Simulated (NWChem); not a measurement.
```csv
,SMILES,formula,geometry optimised at
A,F[C@@H](Cl)CC,C3H6ClF,PBE-D3(BJ)/def2-SVP
B,N[Si@]1(Cl)N=CO1,CH3ClN2OSi,PBE0/def2-SVP
C,[SiH3]CC=O,C2H6OSi,PBE0/def2-SVP
D,C1(C=CCC=1)F,C5H5F,PBE0/def2-SVP
```

### Question
Rank by solvation free energy in water, lowest first, as NWChem gives it at B3LYP/6-31G* with SMD on gas-phase geometries. Flexible species stand in one conformer each, which need not be the lowest.

### Answer
B (-8.1 kcal/mol), C (-1.9 kcal/mol), A (-0.9 kcal/mol), D (0.0 kcal/mol)
